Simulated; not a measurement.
Results of a calculation; reference values are marked as such.
Initial-state core-level shifts of neutral nobelium when its valence configuration changes from [Rn] 5f14 7s2. Code: a radial shooting solver on a logarithmic mesh with Libxc functionals. Model: non-relativistic Kohn-Sham, SCAN, spin-polarised, spherical densities, point nucleus; open shells are filled with parallel spins first (spin-orbit coupling, left out, can overturn this in heavy ions); meta-GGA in the generalised Kohn-Sham scheme; relativity is left out, which matters for an element this heavy. Shifts are changes of the shell-averaged eigenvalues in eV (positive: less bound); the change of the density at the nucleus, which sets a Mossbauer isomer shift, is in e/bohr^3, on a base of 7.686e+05.

| valence | 1s | 2s | 3s | 5d | density at nucleus |
|---|---|---|---|---|---|
| 5f14 6d1 7s1 | +1.812 | +1.847 | +1.835 | +1.852 | -9.78 |
| 5f14 6d1 7p1 | +0.671 | +0.711 | +0.696 | +0.713 | -18.24 |
| 5f14 6d2 | +2.735 | +2.796 | +2.777 | +2.813 | -18.59 |
| 5f12 7s2 7p2 | -21.232 | -22.059 | -22.708 | -20.718 | +47.03 |
| 5f11 7s2 7p3 | -32.355 | -33.667 | -34.687 | -31.304 | +72.06 |

Cost: 6 timed runs behind this took 0.4 to 2.8 s of wall time each (median 0.6 s), on one thread (processor not recorded).
